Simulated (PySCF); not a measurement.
Worked example: chemical shift, span and skew from a shielding tensor

B(H)3(HNMe2) (C2H10BN), SMILES B.CNC (of its parts, which are bonded in the computed structure), neutral, multiplicity 1. Atoms are numbered in the order given.

```xyz
14

B      1.5766    -0.1163     0.0000
H      2.0605     0.3631    -1.0281
H      1.5650    -1.3508     0.0000
H      2.0605     0.3631     1.0281
C     -0.7022    -0.0998    -1.2261
N      0.0012     0.3382     0.0000
C     -0.7022    -0.0998     1.2261
H     -1.7581     0.2416    -1.2328
H     -0.6658    -1.2045    -1.2676
H     -0.1639     0.2968    -2.1052
H      0.0242     1.3689     0.0000
H     -1.7581     0.2416     1.2328
H     -0.6658    -1.2045     1.2676
H     -0.1639     0.2968     2.1052
```
Charge 0, spin multiplicity 1.

Geometry optimised at PBE-D3(BJ)/def2-SVP. The isomer is the one that the SMILES or the coordinates give; other isomers of the formula were not compared.

GIAO shieldings from PySCF with PBE/pcSseg-1, non-relativistic, no solvent. The symmetric part of the tensor of N6 has the principal values 184.9, 189.8, 212.7 ppm. The same nucleus in NH3 has σ = 267.0 ppm at this level (PySCF, at its B3LYP-D3(BJ)/def2-TZVP geometry).

**Question.** Work out the isotropic shielding, the ¹⁵N shift against NH3, the span and the skew.

**Answer.** 
σ(iso) = (σ11 + σ22 + σ33)/3 = 195.8 ppm. δ = σ(ref) − σ(iso) = 267.0 − (195.8) = 71.2 ppm.
Span Ω = σ33 − σ11 = 27.8 ppm. Skew κ = 3(σ(iso) − σ22)/Ω = 0.65. Tumbling in solution averages the tensor to δ; in a static solid the shielding alone would spread this spin-1/2 line over Ω.
